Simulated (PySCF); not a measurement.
Intended: H6BNO2 (SMILES N.OBO), singlet, at the geometry of the source list, PBE0/6-31G (PySCF).

Input for PySCF:
```python
from pyscf import gto, scf, dft

mol = gto.M(
    atom='''
B    -0.33400000   -0.16350000    0.49220000
H     0.06360000   -1.18620000    0.98790000
O    -0.07580000    1.03750000    1.20020000
H    -0.05030000    0.90520000    2.14260000
O    -1.57430000   -0.21340000   -0.17210000
H    -1.86020000   -1.10580000   -0.35670000
N     0.82180000    0.10860000   -0.89580000
H     1.46160000   -0.64770000   -1.10090000
H     1.31580000    0.94430000   -0.60640000
H     0.23160000    0.32100000   -1.69120000
''',
    basis='6-31g',
    verbose=4,
)

mf = dft.RKS(mol)
mf.xc = '25*HF + 0.75*PBE, PBE'
mf.kernel()
```

What the program printed (banner, timings and long lists left out):

```
PySCF version 2.14.0

[INPUT] verbose = 4
[INPUT] num. atoms = 10
[INPUT] num. electrons = 34
[INPUT] charge = 0
[INPUT] spin (= nelec alpha-beta = 2S) = 0
[INPUT] symmetry False subgroup None
[INPUT] Mole.unit = angstrom
[INPUT] Symbol           X                Y                Z      unit          X                Y                Z       unit  Magmom
[...]
nuclear repulsion = 128.644591285034
number of shells = 32
number of NR pGTOs = 112
number of NR cGTOs = 48
basis = 6-31g
ecp = {}

******** <class 'pyscf.dft.rks.RKS'> ********
method = RKS
initial guess = minao
damping factor = 0
level_shift factor = 0
DIIS = <class 'pyscf.scf.diis.CDIIS'>
diis_start_cycle = 1
diis_space = 8
diis_damp = 0
SCF conv_tol = 1e-09
SCF conv_tol_grad = None
SCF max_cycles = 50
direct_scf = True
direct_scf_tol = 1e-13
XC library pyscf.dft.libxc version 7.1.2
    S. Lehtola, C. Steigemann, M. J. T. Oliveira, and M. A. L. Marques,  SoftwareX 7, 1–5 (2018)
XC functionals = 25*HF + 0.75*PBE, PBE
    J. P. Perdew, K. Burke, and M. Ernzerhof,  Phys. Rev. Lett. 77, 3865 (1996)
    J. P. Perdew, K. Burke, and M. Ernzerhof,  Phys. Rev. Lett. 78, 1396 (1997)
    J. P. Perdew, K. Burke, and M. Ernzerhof,  Phys. Rev. Lett. 77, 3865 (1996)
    J. P. Perdew, K. Burke, and M. Ernzerhof,  Phys. Rev. Lett. 78, 1396 (1997)
radial grids:
    Treutler-Ahlrichs [JCP 102, 346 (1995); DOI:10.1063/1.469408] (M4) radial grids

becke partition: Becke, JCP 88, 2547 (1988); DOI:10.1063/1.454033
pruning grids: <function nwchem_prune>
grids dens level: 3
symmetrized grids: False
atomic radii adjust function: <function treutler_atomic_radii_adjust>
small_rho_cutoff = 0
Set gradient conv threshold to 3.16228e-05
Initial guess from minao.
tot grids = 114960
init E= -949.268373139524
[...]
cycle= 1 E= -1070.91457748257  delta_E= -122  |g|= 44.4  |ddm|= 4.84
[...]
cycle= 2 E= -1128.25423127533  delta_E= -57.3  |g|= 28.7  |ddm|= 4.12
[...]
cycle= 3 E= -1153.72758630789  delta_E= -25.5  |g|= 5.43  |ddm|= 6.42
[...]
cycle= 4 E= -1154.91082498895  delta_E= -1.18  |g|= 3.94  |ddm|= 0.876
[...]
cycle= 5 E= -1155.44047748419  delta_E= -0.53  |g|= 4.49  |ddm|= 0.372
[...]
cycle= 6 E= -1154.56709480165  delta_E= 0.873  |g|= 1.37  |ddm|= 1.37
[...]
cycle= 7 E= -1154.54119797513  delta_E= 0.0259  |g|= 0.42  |ddm|= 0.484
[...]
cycle= 8 E= -1154.54392046128  delta_E= -0.00272  |g|= 0.111  |ddm|= 0.298
[...]
cycle= 9 E= -1154.54409291938  delta_E= -0.000172  |g|= 0.0473  |ddm|= 0.0335
[...]
cycle= 10 E= -1154.54422254012  delta_E= -0.00013  |g|= 0.0382  |ddm|= 0.0144
[...]
cycle= 11 E= -1154.54452955824  delta_E= -0.000307  |g|= 0.0147  |ddm|= 0.0336
[...]
cycle= 12 E= -1154.54455920518  delta_E= -2.96e-05  |g|= 0.00649  |ddm|= 0.0131
[...]
cycle= 13 E= -1154.54456244674  delta_E= -3.24e-06  |g|= 0.00467  |ddm|= 0.00335
[...]
cycle= 14 E= -1154.54456514932  delta_E= -2.7e-06  |g|= 0.0038  |ddm|= 0.00219
[...]
cycle= 15 E= -1154.54456928836  delta_E= -4.14e-06  |g|= 0.00244  |ddm|= 0.00438
[...]
cycle= 16 E= -1154.54457133034  delta_E= -2.04e-06  |g|= 0.000371  |ddm|= 0.00556
[...]
cycle= 17 E= -1154.54457134472  delta_E= -1.44e-08  |g|= 0.000146  |ddm|= 0.000377
[...]
cycle= 18 E= -1154.54457134574  delta_E= -1.02e-09  |g|= 3.62e-05  |ddm|= 6.91e-05
[...]
cycle= 19 E= -1154.54457134575  delta_E= -1.39e-11  |g|= 1.56e-05  |ddm|= 1.36e-05
[...]
Extra cycle  E= -1154.54457134577  delta_E= -1.3e-11  |g|= 1.44e-05  |ddm|= 2.48e-06
converged SCF energy = -1154.54457134577
```

**Question.** Diagnose this run.

**Answer.** Exact exchange was typed in per cent. The run ends without an error, but with the wrong result: -1154.54457 Eh against -233.40758 Eh for the correct input (-921.14 Eh). Signs: functional in use 25*HF + 0.75*PBE, PBE in place of pbe0. Mend: '0.25*HF + 0.75*PBE, PBE'.
```diff
 mf = dft.RKS(mol)
-mf.xc = '25*HF + 0.75*PBE, PBE'
+mf.xc = 'pbe0'
 mf.kernel()
```
